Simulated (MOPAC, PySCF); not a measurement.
[Cu(CO)(CN)], neutral singlet in the gas phase. 

Cartesian coordinates (Å):
```xyz
5

Cu    -0.0309    -0.0721     0.0266
O     -1.1919    -2.6237     0.9837
C     -0.7451    -1.6385     0.6142
C      0.7053     1.5329    -0.5756
N      1.1692     2.5441    -0.9547
```
Charge 0, spin multiplicity 1.

All levels are single points at this geometry (TPSS-D3(BJ)/def2-SVP); Pople sets use spherical d functions. Orbital energies aren't observables, and empty levels follow the basis.

```tsv
level	HOMO (eV)	LUMO (eV)	gap (eV)	dipole (D)	vertical IE, Delta-SCF (eV)
TPSSh-D3(BJ)/def2-TZVP in PySCF	-7.82	-3.60	4.22	6.85	–
B3LYP/3-21G in PySCF	-6.62	-2.56	4.05	5.07	–
M06-2X/6-31G* (LANL2DZ on Cu) in PySCF	-9.40	-2.15	7.25	7.90	–
PBE/6-31G* (LANL2DZ on Cu) in PySCF	-6.95	-3.97	2.98	6.57	10.33
HF/STO-3G in PySCF	-5.33	1.09	6.42	4.14	–
PM7 in MOPAC	-9.92	-0.94	8.98	9.93	–
```
